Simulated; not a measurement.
C3H4Be⁺, that is BeMe(CCH) with one electron fewer. The state is a doublet with charge 1. Geometry PBE0-D4/def2-TZVP, that of the neutral singlet; atoms count from 1.

```xyz
8

Be    0.044    0.038   -0.022
C     1.236    1.058   -0.603
H     1.799    1.534    0.207
H     0.822    1.863   -1.219
H     1.964    0.524   -1.224
C    -1.126   -0.963    0.549
C    -1.989   -1.701    0.970
H    -2.749   -2.352    1.341
```

(1) Estimate the Mulliken populations from the PBE0/def2-TZVP orbitals of the program.

(2) Where does the spin sit?

(3) And the Mayer bond orders between heavy atoms (over 0.3)?

Results:

(1) 
```csv
atom,charge (e),spin (α − β)
Be1,0.42,0.07
C2,-0.39,0.24
H3,0.20,0.01
H4,0.20,0.01
H5,0.19,-0.01
C6,-0.40,0.32
C7,0.51,0.37
H8,0.27,-0.01
```
Mulliken values depend strongly on the basis.

(2) Summed by element: Be 0.07, C 0.92, H 0.00, of 1 unpaired in all. Largest on single atoms: C7 0.37, C6 0.32, C2 0.24.

(3) Be1–C2 0.76 (1.67 Å); Be1–C6 1.50 (1.64 Å); C6–C7 1.27 (1.21 Å).
